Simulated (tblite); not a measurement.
**Question.** Give a GFN2-xTB geometry of InChI=1S/C4H6NPS/c5-6-4-1-2-7-3-4/h1-3,6H,5H2/p+1. (Charge +1.)

**Answer.** 
```xyz
14
C4H7NPS angstrom
N     -2.1771   -0.5362    0.5810
P     -1.3869    0.2432   -0.6190
C      0.3396    0.2566   -0.2466
C      1.0076   -0.8512    0.3502
C      2.3298   -0.6057    0.5129
S      2.7874    0.9524   -0.0490
C      1.1951    1.3027   -0.5213
H     -1.9555   -0.2856    1.5393
H     -3.1570   -0.7676    0.4578
H     -1.7199   -0.4740   -1.7486
H     -1.8047    1.5399   -0.8773
H      0.5184   -1.7658    0.6323
H      3.0695   -1.2565    0.9357
H      0.9530    2.2474   -0.9694
```

Orientation and origin are arbitrary. Atoms count from 1 in this order. P2 (phosphorus bonded to C, N and 2 H) is distorted tetrahedral (angles from 103.7° to 115.9°). C3 (substituted aromatic carbon) is planar (angles 124.8°, 122.7° and 112.5°, sum 360.0°, 0.01 Å off the plane of its three neighbours). C7 (aromatic CH next to a ring sulfur) is planar (angles 127.7°, 120.6° and 111.7°, sum 360.0°, 0.00 Å off the plane of its three neighbours). The 3 C–C bonds span 1.355 Å (C4–C5, aromatic) to 1.425 Å (C3–C4, aromatic), a spread of 0.070 Å.

Bonds between heavy atoms (Å): N1–P2 1.635, P2–C3 1.766, C3–C4 1.425, C4–C5 1.355, C5–S6 1.718, S6–C7 1.697, C3–C7 1.379.

Structure optimised with GFN2-xTB, isolated species.

Point group: C1 (no symmetry element, even within 0.4 Å). Its GFN2-xTB frequencies are all real (lowest 49 cm⁻¹). Torsions: H–N1–P2–C3 47° and -170°, N1–P2–C3–C4 38°. 3 starts were optimised and ended at 0.00, 1.86 and 1.96 kcal/mol (GFN2-xTB); the lowest of these is shown.

One conformer stands for the species.

These are computed values.

Wall times with 14 atoms in the input: GFN2-xTB harmonic vibrations run, 0.35 s; GFN2-xTB geometry optimisation, 0.5 s. They ran on one thread of Arm Neoverse V2. This isn't a like-for-like benchmark. The hosts were shared with other jobs.
